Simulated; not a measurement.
Ideal-gas functions of `[CH3][GeH]([SH])[Cl]` at 800 K and 1 bar, from a frequency run at PBE0-D4/def2-TZVP.

Molar mass 157.18 g/mol, point group C1 (symmetry number 1), electronic degeneracy 1, moments of inertia 142.264, 245.476, 339.08 u Å². Harmonic wavenumbers (cm⁻¹, unscaled): 126, 134, 158, 173, 187, 401, 418, 608, 619, 684, 799, 820, 854, 1264, 1446, 1449, 2173, 2712, 3067, 3166, 3166.

Use S(trans) = R[1.5 ln M + 2.5 ln T − 1.1517]; rotational temperatures θ = 24.2544 K / I; S(rot) = R[ln(√π/σ · √(T³/θAθBθC)) + 1.5]; for each mode x = 1.438777 ν̃/T, S = R[x/(eˣ − 1) − ln(1 − e⁻ˣ)] and H = RT x/(eˣ − 1); 1 cm⁻¹ = 0.0119627 kJ/mol; R = 8.31446 J/(mol·K).

Task: By hand: the entropy, in J/(mol·K).

Result: Translation 192.4. Rotation: θ = 0.1705, 0.0988, 0.0715 K, giving 128.5. Vibration, mode by mode: 20.68, 20.17, 18.80, 18.06, 17.41, 11.21, 10.88, 7.97, 7.84, 7.10, 5.98, 5.80, 5.52, 3.07, 2.38, 2.36, 0.83, 0.37, 0.22, 0.19, 0.19, in all 167.0. Electronic 0.0. Sum 487.9 J/(mol·K).

Task: By hand: H − E and G − E in kJ/mol, counted from the electronic energy.

Result: Zero-point energy ½ × 24424 × 0.0119627 = 146.1; thermal vibration 62.9; translation, rotation and pV give 4 RT = 26.6. H − E = 235.6 kJ/mol, and G − E = 235.6 − 800 × 487.9/1000 = -154.7 kJ/mol.

Vibration gives 34 % of the entropy, 40.8 J/(mol·K) of it from the modes under 150 cm⁻¹: soft modes count most, and the harmonic formula is weakest for them. The sum counts one conformer and one mirror image; others add a mixing term.

Wall-clock times of runs on this molecule (9 atoms): PBE0-D4/def2-TZVP relaxation, 9 s; PBE0-D4/def2-TZVP vibrational analysis, 33 s. They ran on one NVIDIA H100 GPU, with 2 threads of AMD EPYC 7R13. The hosts and some GPUs were shared, and the program was a development build.
